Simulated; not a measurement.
C₁₀H₆CrF₁₂O₆⁻, that is trans-Cr(H2O)2(hfac)2 with one electron more. Total charge -1; sextet. Geometry PBE-D4/def2-SVP, that of the neutral quintet; atoms count from 1.

```xyz
35

Cr   -0.049    0.047    0.141
O    -1.748   -1.232   -1.047
H    -2.142   -1.926   -0.484
H    -1.086   -1.716   -1.583
O     2.109    1.149    0.276
H     2.038    2.025    0.702
H     2.141    1.357   -0.681
O     1.045   -1.415   -0.678
C     1.703   -2.301   -0.033
C     2.519   -3.232   -0.944
F     3.405   -2.523   -1.669
F     1.689   -3.866   -1.805
F     3.198   -4.172   -0.253
C     1.718   -2.506    1.355
C     0.947   -1.717    2.236
C     1.013   -2.080    3.735
F     0.207   -1.305    4.468
F     2.279   -1.939    4.193
F     0.654   -3.372    3.924
O     0.198   -0.735    1.938
H     2.327   -3.321    1.764
O    -1.416    1.282    0.835
C    -2.034    2.177    0.171
C    -3.097    2.927    0.996
F    -2.512    3.572    2.026
F    -3.994    2.057    1.500
F    -3.768    3.839    0.259
C    -1.832    2.535   -1.177
C    -0.829    1.940   -1.960
C    -0.618    2.417   -3.407
F    -0.723    1.382   -4.263
F     0.624    2.939   -3.537
F    -1.506    3.362   -3.778
O    -0.005    1.033   -1.603
H    -2.458    3.319   -1.618
```

Single mean-field runs in def2-TZVP are fitted with def2-universal-jkfit. At PBE0-D4/def2-TZVP a quartet of charge -1 lies 0.17 eV below the sextet at the same geometry.

Question: Estimate the Mulliken populations of the heavy atoms from the PBE0/def2-TZVP orbitals of the program.

Answer: 
| atom | charge (e) | spin (α − β) | d electrons |
| --- | --- | --- | --- |
| Cr1 | 0.69 | 3.97 | 4.57 |
| O2 | -0.59 | -0.01 | – |
| O5 | -0.59 | -0.01 | – |
| O8 | -0.51 | 0.02 | – |
| C9 | 0.29 | 0.25 | – |
| C10 | 0.44 | 0.00 | – |
| F11 | -0.17 | 0.00 | – |
| F12 | -0.18 | 0.00 | – |
| F13 | -0.18 | 0.00 | – |
| C14 | -0.49 | -0.12 | – |
| C15 | 0.33 | 0.27 | – |
| C16 | 0.44 | -0.01 | – |
| F17 | -0.16 | 0.00 | – |
| F18 | -0.18 | 0.01 | – |
| F19 | -0.18 | 0.00 | – |
| O20 | -0.48 | 0.03 | – |
| O22 | -0.50 | 0.04 | – |
| C23 | 0.30 | 0.28 | – |
| C24 | 0.44 | 0.00 | – |
| F25 | -0.17 | 0.00 | – |
| F26 | -0.17 | 0.00 | – |
| F27 | -0.18 | 0.00 | – |
| C28 | -0.47 | -0.13 | – |
| C29 | 0.29 | 0.29 | – |
| C30 | 0.44 | 0.00 | – |
| F31 | -0.17 | 0.00 | – |
| F32 | -0.18 | 0.00 | – |
| F33 | -0.18 | 0.00 | – |
| O34 | -0.51 | 0.04 | – |
Mulliken values depend strongly on the basis.

Question: Where does the spin sit?

Answer: Summed by element: Cr 3.97, O 0.12, H 0.03, C 0.85, F 0.03, of 5 unpaired in all. Largest on single atoms: Cr1 3.97, C29 0.29, C23 0.28.

Question: And the Mayer bond orders between heavy atoms (over 0.3)?

Answer: Cr1–O8 0.49 (2.00 Å); Cr1–O20 0.53 (1.97 Å); Cr1–O22 0.54 (1.97 Å); Cr1–O34 0.49 (2.00 Å); O8–C9 1.26 (1.28 Å); C9–C10 1.06 (1.54 Å); C9–C14 1.35 (1.40 Å); C10–F11 1.15 (1.35 Å); C10–F12 1.13 (1.35 Å); C10–F13 1.12 (1.35 Å); C14–C15 1.29 (1.41 Å); C15–C16 1.03 (1.54 Å); C15–O20 1.29 (1.27 Å); C16–F17 1.17 (1.34 Å); C16–F18 1.13 (1.35 Å); C16–F19 1.13 (1.35 Å); O22–C23 1.26 (1.27 Å); C23–C24 1.06 (1.54 Å); C23–C28 1.31 (1.41 Å); C24–F25 1.14 (1.35 Å); C24–F26 1.15 (1.35 Å); C24–F27 1.11 (1.35 Å); C28–C29 1.32 (1.41 Å); C29–C30 1.07 (1.54 Å); C29–O34 1.25 (1.28 Å); C30–F31 1.15 (1.35 Å); C30–F32 1.12 (1.35 Å); C30–F33 1.12 (1.35 Å).
